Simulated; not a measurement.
Program: an electronic-structure code.

The input (input.yaml):

```yaml
crystal:
  periodic: [false, false, false]
  atoms:
    - { symbol: Sn, position_ang: [0.016598, -0.060753, 0.0413] }
    - { symbol: O, position_ang: [-0.191503, -0.45615, 1.898908] }
    - { symbol: H, position_ang: [-0.74233, -0.521006, 2.705524] }
    - { symbol: H, position_ang: [1.742053, 0.231444, -0.289171] }
    - { symbol: O, position_ang: [-1.082939, 1.632362, -0.570156] }
    - { symbol: H, position_ang: [-1.098494, 1.860703, -1.533089] }
    - { symbol: O, position_ang: [-0.901874, -1.788362, -0.687463] }
    - { symbol: H, position_ang: [-1.736095, -1.332818, -1.000208] }
basis:
  gaussian: { orbitals: def2-SVP }
hamiltonian:
  xc: pbe
  dispersion: d4
md:
  timestep: 1.0
  n_steps: 25
  ensemble: npt_langevin
  temperature: 50.0
  initial_velocities: maxwell_boltzmann
  seed: 244141
  pressure: 1.0
```

Run as:

```bash
$ dft run input.yaml --threads 1 --pin off --max-ram 2048MiB --backend cpu --events-out ev --progress --plain --runs-dir out
```

Q: What happens when this is run?

A: The input was rejected before any iteration.

```
Error: invalid value for `basis.gaussian`: such a run doesn't read md.pressure; remove what it names
```

The PBE-D4/def2-SVP dynamics run behind this (8 atoms in its input) lasted 0.03 s of wall time on one thread of Arm Neoverse V1. The host was shared, and the program was a development build.
